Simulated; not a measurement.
PBE against CCSD(T) for iminoborane. Each level is taken at its own relaxed geometries (where no basis is named, def2-TZVP; correlated levels with the program's default frozen cores; DFT functionals carry a dispersion term only where D3 is named; B3LYP without a tag has the VWN-RPA local term).

The structure compared is the lowest at CCSD(T) among those that both levels reach and that pass the checks made (modes over 15 cm⁻¹, clear bonding, no singlet with degenerate open orbitals and, where defined, T1 under 0.022 for singlets or 0.03 for open shells and <S²> within 0.1 of the pure value). Its geometry at PBE:

```xyz
4

B      0.5766     0.0145     0.0180
N     -0.6652    -0.0167    -0.0210
H      1.7524     0.0445     0.0550
H     -1.6639    -0.0423    -0.0520
```
Charge 0, spin multiplicity 1.

| quantity | BLYP/6-31G* | B3LYP/6-31G* | PBE | r2SCAN | PBE0 | CAM-B3LYP | MP2 | CCSD(T) |
|---|---|---|---|---|---|---|---|---|
| triplet above singlet (kcal/mol) | 92.3 | 92.0 | 93.1 | 87.8 | 91.1 | 95.3 | 104.0 | … |
| mean B–H bond of the singlet (Å) | 1.177 | 1.172 | 1.177 | 1.170 | 1.172 | 1.167 | 1.169 | … |
| mean N–B bond of the singlet (Å) | 1.249 | 1.239 | 1.243 | 1.235 | 1.233 | 1.228 | 1.243 | … |
| mean N–H bond of the singlet (Å) | 1.002 | 0.995 | 0.999 | 0.992 | 0.991 | 0.992 | 0.994 | … |
| highest mode of the singlet (cm⁻¹) | 3781 | 3888 | 3784 | 3872 | 3895 | 3876 | 3856 | … |
| harmonic zero-point energy of the singlet (kcal/mol) | 15.34 | 15.91 | 15.27 | 15.70 | 15.85 | 16.01 | 15.65 | … |

Question: Estimate the withheld CCSD(T) values from the levels shown.

Answer: 
- triplet above singlet (kcal/mol), CCSD(T): 96.9
- mean B–H bond of the singlet (Å), CCSD(T): 1.173
- mean N–B bond of the singlet (Å), CCSD(T): 1.242
- mean N–H bond of the singlet (Å), CCSD(T): 0.994
- highest mode of the singlet (cm⁻¹), CCSD(T): 3846
- harmonic zero-point energy of the singlet (kcal/mol), CCSD(T): 15.53

PBE − CCSD(T): triplet above singlet (kcal/mol) -3.8; mean B–H bond of the singlet (Å) +0.004; mean N–B bond of the singlet (Å) 0.000; mean N–H bond of the singlet (Å) +0.005; highest mode of the singlet (cm⁻¹) -62; harmonic zero-point energy of the singlet (kcal/mol) -0.27.

Energy differences are electronic, without zero-point terms. Open shells are unrestricted. Singlets are restricted at MP2, CCSD(T). Singlets are unrestricted at BLYP/6-31G*, B3LYP/6-31G*, PBE, r2SCAN, PBE0, CAM-B3LYP. CCSD(T) started from a stationary point reached with r2SCANh/def2-TZVP; MP2 started from a stationary point reached with r2SCANh/def2-TZVP. Only some starts were tried; other isomers or loose complexes may lie lower. Multiplicity 5 is left out (unconverged or unlike at the two levels, or too high above the lowest end found). Modes are matched by rank, not by symmetry. The multiplicity alone is fixed; the levels may sit in different spatial states. 

CCSD(T) is a level with limits of its own, so these are differences from it and not errors. Differences are taken before rounding.
Like structures have the same bonds, angles within 12° and torsions within 30°; open shells and d-metal species must also agree within 0.045 Å and 12 % in the top mode, and such a diatomic may not be both longer by over 0.015 Å and stiffer by over 3 % at one level, to screen out the grossest mismatches of electronic state.
Bonds are judged by distance (1.2 times the sum of covalent radii, 1.32 for bridging hydrogen, 1.5 where pieces are held stiffly; atoms across a flat four-ring of two O, N, S or halogen bridges, and doubly bridged s-block atoms, are not joined).
